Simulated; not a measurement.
Geometry optimisation of CrCl octafluoroporphyrin (C20H4ClCrF8N4).

```yaml
crystal:
  periodic: [false, false, false]
  atoms:
    - {symbol: F, position_ang: [-2.509500, 4.943300, -0.087000]}
    - {symbol: C, position_ang: [-1.551000, 4.034600, -0.071500]}
    - {symbol: C, position_ang: [-0.161500, 4.301600, -0.080100]}
    - {symbol: F, position_ang: [0.380500, 5.545400, -0.086000]}
    - {symbol: C, position_ang: [0.536300, 3.072400, -0.078300]}
    - {symbol: C, position_ang: [1.928200, 2.915800, -0.089000]}
    - {symbol: C, position_ang: [2.628200, 1.687600, -0.074500]}
    - {symbol: N, position_ang: [2.037800, 0.416000, -0.078800]}
    - {symbol: C, position_ang: [3.070200, -0.531700, -0.062300]}
    - {symbol: C, position_ang: [2.893900, -1.946500, -0.097900]}
    - {symbol: C, position_ang: [1.704900, -2.625700, -0.072100]}
    - {symbol: N, position_ang: [0.419900, -2.033800, -0.080100]}
    - {symbol: C, position_ang: [-0.541300, -3.071600, -0.094200]}
    - {symbol: C, position_ang: [-1.933400, -2.907900, -0.064900]}
    - {symbol: C, position_ang: [-2.634600, -1.707300, -0.088500]}
    - {symbol: N, position_ang: [-2.026200, -0.415100, -0.069700]}
    - {symbol: C, position_ang: [-3.099000, 0.550800, -0.072500]}
    - {symbol: C, position_ang: [-2.924500, 1.930700, -0.070700]}
    - {symbol: C, position_ang: [-1.695600, 2.637000, -0.059100]}
    - {symbol: N, position_ang: [-0.410000, 2.033100, -0.090600]}
    - {symbol: C, position_ang: [-4.287300, -0.160200, -0.084700]}
    - {symbol: F, position_ang: [-5.532600, 0.401700, -0.093600]}
    - {symbol: C, position_ang: [-4.031900, -1.550900, -0.070900]}
    - {symbol: F, position_ang: [-4.940500, -2.503100, -0.083000]}
    - {symbol: C, position_ang: [0.150800, -4.289000, -0.083700]}
    - {symbol: F, position_ang: [-0.398600, -5.544500, -0.065200]}
    - {symbol: C, position_ang: [1.530100, -4.012500, -0.085700]}
    - {symbol: F, position_ang: [2.504500, -4.939600, -0.083900]}
    - {symbol: C, position_ang: [4.286200, 0.156900, -0.092000]}
    - {symbol: F, position_ang: [5.533500, -0.383900, -0.091300]}
    - {symbol: C, position_ang: [4.030900, 1.519900, -0.081400]}
    - {symbol: F, position_ang: [4.932900, 2.516000, -0.082400]}
    - {symbol: H, position_ang: [2.523500, 3.806600, -0.089700]}
    - {symbol: H, position_ang: [3.805200, -2.543700, -0.085500]}
    - {symbol: H, position_ang: [-2.523800, -3.804500, -0.076400]}
    - {symbol: H, position_ang: [-3.788800, 2.531200, -0.087500]}
    - {symbol: Cr, position_ang: [0.018700, -0.010500, 0.376800]}
    - {symbol: Cl, position_ang: [-0.009600, 0.003500, 2.597400]}
basis:
  gaussian: {orbitals: def2-SVP, fitting: {mean_field: def2-universal-jkfit}}
magnetization: {spin_polarized: true, initial_magnetization: 3}
hamiltonian: {xc: pbe, dispersion: d4}
scf: {lower_state_search: "off"}
output: {orbitals: {seedname: orbitals}}
relax: {f_tol: 0.03, max_steps: 70}
```

```sh
$ dft run in.yaml --threads 2 --pin off --events-out ev --progress --plain --max-ram 20480MiB --backend cuda --devices 0, --max-vram 18GiB
```

It prints (some lines left out):

```
Functional definition: PBE
mean field -89339.09874474 eV, -3283.1513226530 hartree, gradient 4.1e-6 eV, S^2 3.810087; 0 other end points of the search recorded, 0 dependent functions left out
relax step   1: F+E_penalty+E_count = -89341.19322271 eV  Δ(F+E_penalty+E_count) = +0.000e0 eV  max|allowed force component| = 3.333e0 eV/Å  Δτ_max = 0.0000 Å  (33 SCF iters, accepted)
mean field -89340.02134943 eV, -3283.1852277500 hartree, gradient 4.4e-6 eV, S^2 3.802056; 0 other end points of the search recorded, 0 dependent functions left out
relax step   2: F+E_penalty+E_count = -89342.15915553 eV  Δ(F+E_penalty+E_count) = -9.659e-1 eV  max|allowed force component| = 1.796e0 eV/Å  Δτ_max = 0.1928 Å  (32 SCF iters, accepted)
mean field -89340.22315389 eV, -3283.1926439272 hartree, gradient 5.2e-6 eV, S^2 3.797376; 0 other end points of the search recorded, 0 dependent functions left out
relax step   3: F+E_penalty+E_count = -89342.38982230 eV  Δ(F+E_penalty+E_count) = -2.307e-1 eV  max|allowed force component| = 4.052e-1 eV/Å  Δτ_max = 0.0591 Å  (27 SCF iters, accepted)
mean field -89340.25508017 eV, -3283.1938171964 hartree, gradient 4.1e-6 eV, S^2 3.797781; 0 other end points of the search recorded, 0 dependent functions left out
relax step   4: F+E_penalty+E_count = -89342.41997294 eV  Δ(F+E_penalty+E_count) = -3.015e-2 eV  max|allowed force component| = 1.492e-1 eV/Å  Δτ_max = 0.0332 Å  (25 SCF iters, accepted)
mean field -89340.26360081 eV, -3283.1941303241 hartree, gradient 3.9e-6 eV, S^2 3.798042; 0 other end points of the search recorded, 0 dependent functions left out
relax step   5: F+E_penalty+E_count = -89342.42666866 eV  Δ(F+E_penalty+E_count) = -6.696e-3 eV  max|allowed force component| = 4.711e-2 eV/Å  Δτ_max = 0.0100 Å  (25 SCF iters, accepted)
mean field -89340.26383356 eV, -3283.1941388777 hartree, gradient 4.3e-6 eV, S^2 3.798020; 0 other end points of the search recorded, 0 dependent functions left out
relax step   6: F+E_penalty+E_count = -89342.42771064 eV  Δ(F+E_penalty+E_count) = -1.042e-3 eV  max|allowed force component| = 2.017e-2 eV/Å  Δτ_max = 0.0091 Å  (24 SCF iters, accepted)
Total energy: -89342.42777946 eV, -3283.2736624226 hartree
Atom 0 at    -2.538659     4.858266    -0.066854 Å, force    -0.001528    -0.002523     0.000228 eV/Å
Atom 1 at    -1.514683     4.010576    -0.065665 Å, force     0.001844     0.006942     0.002596 eV/Å
Atom 2 at    -0.168352     4.283262    -0.066528 Å, force    -0.002544    -0.002133     0.001620 eV/Å
Atom 3 at     0.445420     5.462384    -0.068891 Å, force     0.001297    -0.001546     0.000541 eV/Å
Atom 4 at     0.517808     3.011315    -0.071459 Å, force     0.002433     0.006806    -0.004188 eV/Å
Atom 5 at     1.904245     2.874684    -0.063488 Å, force    -0.005244    -0.008613    -0.001255 eV/Å
Atom 6 at     2.569185     1.650434    -0.072826 Å, force     0.005659     0.007625    -0.002793 eV/Å
Atom 7 at     1.979580     0.401665    -0.088719 Å, force    -0.016236    -0.004455     0.004574 eV/Å
Atom 8 at     3.008375    -0.519591    -0.072801 Å, force     0.012640    -0.000867    -0.004793 eV/Å
Atom 9 at     2.871990    -1.906026    -0.063453 Å, force    -0.010704     0.006738     0.001225 eV/Å
Atom 10 at     1.647711    -2.570905    -0.070600 Å, force     0.008697    -0.007337    -0.001306 eV/Å
Atom 11 at     0.398980    -1.981379    -0.085777 Å, force    -0.006905     0.018051    -0.000706 eV/Å
Atom 12 at    -0.522260    -3.010206    -0.068680 Å, force    -0.002704    -0.008113     0.000199 eV/Å
Atom 13 at    -1.908708    -2.873648    -0.059786 Å, force     0.007468     0.008113    -0.000069 eV/Å
Atom 14 at    -2.573570    -1.649447    -0.069167 Å, force    -0.003940     0.000070     0.003908 eV/Å
Atom 15 at    -1.984122    -0.400488    -0.085379 Å, force     0.020165    -0.000842    -0.003038 eV/Å
Atom 16 at    -3.012870     0.520607    -0.069440 Å, force    -0.017190     0.006277     0.000549 eV/Å
Atom 17 at    -2.876520     1.907103    -0.060829 Å, force     0.011941    -0.007565     0.000849 eV/Å
Atom 18 at    -1.652273     2.572017    -0.069993 Å, force    -0.003602     0.004797    -0.006628 eV/Å
Atom 19 at    -0.403385     1.982428    -0.087672 Å, force     0.000564    -0.012884     0.006322 eV/Å
Atom 20 at    -4.284985    -0.165519    -0.064666 Å, force     0.011171    -0.008066    -0.000972 eV/Å
Atom 21 at    -5.464229     0.447769    -0.067478 Å, force    -0.000853     0.004776     0.001868 eV/Å
Atom 22 at    -4.011989    -1.511817    -0.064276 Å, force    -0.015572    -0.000164    -0.002234 eV/Å
Atom 23 at    -4.859776    -2.535823    -0.066458 Å, force     0.004497    -0.000207     0.001218 eV/Å
Atom 24 at     0.163896    -4.282107    -0.064008 Å, force     0.005108    -0.001132    -0.003057 eV/Å
Atom 25 at    -0.449851    -5.461277    -0.065926 Å, force    -0.001200     0.002511     0.001788 eV/Å
Atom 26 at     1.510290    -4.009482    -0.065642 Å, force    -0.004933    -0.007207     0.000963 eV/Å
Atom 27 at     2.534286    -4.857170    -0.069082 Å, force     0.000737     0.003281     0.001527 eV/Å
Atom 28 at     4.280424     0.166582    -0.069770 Å, force    -0.005957    -0.001235     0.002389 eV/Å
Atom 29 at     5.459305    -0.447568    -0.072751 Å, force     0.000613    -0.000252     0.000517 eV/Å
Atom 30 at     4.007787     1.512884    -0.069567 Å, force     0.008638     0.000872     0.001012 eV/Å
Atom 31 at     4.855549     2.536885    -0.072360 Å, force    -0.004674    -0.000317     0.000351 eV/Å
Atom 32 at     2.511438     3.790106    -0.049979 Å, force     0.002263     0.002425     0.000876 eV/Å
Atom 33 at     3.787327    -2.513336    -0.049989 Å, force     0.003167    -0.001152    -0.000054 eV/Å
Atom 34 at    -2.516045    -3.788966    -0.045204 Å, force    -0.001262    -0.002722     0.000010 eV/Å
Atom 35 at    -3.791986     2.514179    -0.046426 Å, force    -0.002757     0.002487     0.000216 eV/Å
Atom 36 at    -0.002024     0.000850     0.154554 Å, force    -0.001496    -0.002226    -0.003486 eV/Å
Atom 37 at    -0.000809     0.002857     2.346534 Å, force     0.000400    -0.000212    -0.000768 eV/Å
Dipole moment:    -0.000204     0.000059    -0.478622 e Å
Checks for a lower state left out: stability, starts, cluster_reference, orbital_swaps, neighbouring_geometries, increment
```

Hardware: 2 threads of AMD EPYC 7R13 on a shared host and a share (18 GiB) of an NVIDIA H100 80GB HBM3. Wall time 38 s.

Single mean-field runs in def2-SVP are fitted with def2-universal-jkfit.
